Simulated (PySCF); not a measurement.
Isomers of C4H14OSi3, mass 162.035 u with the commonest isotopes. Computed with PBE0/pcSseg-1 in PySCF (dipole) on a GFN2-xTB geometry, gas phase. One conformer each, none proved a minimum here; rigid rotors.

Problem. Order these by dipole moment, smallest first.
A. `[CH2:1]=[CH:2][SiH2:3][Si@H:4]([SiH3:5])[O:6][CH2:7][CH3:8]` with C1–C2–Si3–Si4 110°, C2–Si3–Si4–Si5 -56°, Si3–Si4–O6–C7 174°, Si4–O6–C7–C8 70°
B. `[CH3:1][C@H:2]([SiH2:3][CH:4]=[O:5])[SiH2:6][CH2:7][SiH3:8]` with C1–C2–Si3–C4 -170°, C2–Si3–C4–O5 25°, C1–C2–Si6–C7 85°, C2–Si6–C7–Si8 -61°
C. `[CH3:1][C:2](=[O:3])[C@H:4]([SiH3:5])[CH2:6][SiH2:7][SiH3:8]` with C1–C2–C4–Si5 -90°, C2–C4–C6–Si7 -68°, C4–C6–Si7–Si8 172°

Solution. A (0.98 D), B (2.00 D), C (2.66 D).

Problem. Order these by rotational constant B, largest first.
A. `[CH3:1][C:2](=[O:3])[C@H:4]([SiH3:5])[CH2:6][SiH2:7][SiH3:8]` with C1–C2–C4–Si5 -90°, C2–C4–C6–Si7 -68°, C4–C6–Si7–Si8 172°
B. `[CH3:1][C@H:2]([SiH2:3][CH:4]=[O:5])[SiH2:6][CH2:7][SiH3:8]` with C1–C2–Si3–C4 -170°, C2–Si3–C4–O5 25°, C1–C2–Si6–C7 85°, C2–Si6–C7–Si8 -61°
C. `[CH2:1]=[CH:2][SiH2:3][Si@H:4]([SiH3:5])[O:6][CH2:7][CH3:8]` with C1–C2–Si3–Si4 110°, C2–Si3–Si4–Si5 -56°, Si3–Si4–O6–C7 174°, Si4–O6–C7–C8 70°

Solution. B (816.1 MHz), C (617.5 MHz), A (545.7 MHz).

Problem. Order these by radius of gyration √(Σ m r²/M), largest first.
A. `[CH2:1]=[CH:2][SiH2:3][Si@H:4]([SiH3:5])[O:6][CH2:7][CH3:8]` with C1–C2–Si3–Si4 110°, C2–Si3–Si4–Si5 -56°, Si3–Si4–O6–C7 174°, Si4–O6–C7–C8 70°
B. `[CH3:1][C:2](=[O:3])[C@H:4]([SiH3:5])[CH2:6][SiH2:7][SiH3:8]` with C1–C2–C4–Si5 -90°, C2–C4–C6–Si7 -68°, C4–C6–Si7–Si8 172°
C. `[CH3:1][C@H:2]([SiH2:3][CH:4]=[O:5])[SiH2:6][CH2:7][SiH3:8]` with C1–C2–Si3–C4 -170°, C2–Si3–C4–O5 25°, C1–C2–Si6–C7 85°, C2–Si6–C7–Si8 -61°

Solution. B (2.638 Å), A (2.568 Å), C (2.294 Å).

```json
{"SMILES": "C[C@H]([SiH2]C=O)[SiH2]C[SiH3]", "point group": "C1", "Ia (u·Å²)": "379.65", "Ib (u·Å²)": "619.24", "Ic (u·Å²)": "705.78", "κ": "-0.67", "μa (D)": "1.10", "μb (D)": "1.23", "μc (D)": "1.14"}
{"SMILES": "C=C[SiH2][Si@H]([SiH3])OCC", "point group": "C1", "Ia (u·Å²)": "292.21", "Ib (u·Å²)": "818.48", "Ic (u·Å²)": "1026.25", "κ": "-0.80", "μa (D)": "0.85", "μb (D)": "0.39", "μc (D)": "0.31"}
{"SMILES": "CC(=O)[C@H]([SiH3])C[SiH2][SiH3]", "point group": "C1", "Ia (u·Å²)": "267.93", "Ib (u·Å²)": "926.09", "Ic (u·Å²)": "1060.58", "κ": "-0.90", "μa (D)": "1.15", "μb (D)": "0.93", "μc (D)": "2.21"}
```

Timing: 3 timed runs behind this (PBE0/pcSseg-1 NMR shielding; inputs of 22 atoms) took 1.9 to 2 min of wall time each, on one thread of Arm Neoverse N1. The hosts were shared with other jobs.
